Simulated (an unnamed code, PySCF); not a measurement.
C3H6N2Si, SMILES N#CC/C=N/[SiH3].

Geometry: ωB97X-D3(BJ)/def2-SVP. The structure was generated by enumeration; whether it is a known compound was not checked. Other conformers were not sampled.

Vertical ionisation energy (IE) and electron affinity (EA) in eV. Rows of orbital energies are one-electron estimates. Where ΔSCF, EOM or ADC give a negative EA the extra electron is unbound and the value depends on the basis.

| level | IE | EA |
|---|---|---|
| −ε(HOMO), −ε(LUMO), r2SCAN/def2-TZVP (PySCF) | 6.68 | 2.30 |
| −ε(HOMO), −ε(LUMO), PBE/def2-TZVP (PySCF) | 6.39 | 2.48 |
| ΔSCF, PBE0/def2-SVPD (unnamed code), final states of multiplicity 2 and 2 | 9.74 | -0.40 |
| ΔSCF, PBE/def2-SVPD (unnamed code), final states of multiplicity 2 and 2 | 9.53 | -0.31 |

Question: What vertical singlet–triplet gap does ΔSCF give with PBE0/def2-SVPD (unnamed code) and with PBE/def2-SVPD (unnamed code)? (The exact figures need the calculation; the answer reports its results.)

Answer: 3.68 and 3.70 eV (triplet above singlet where positive).
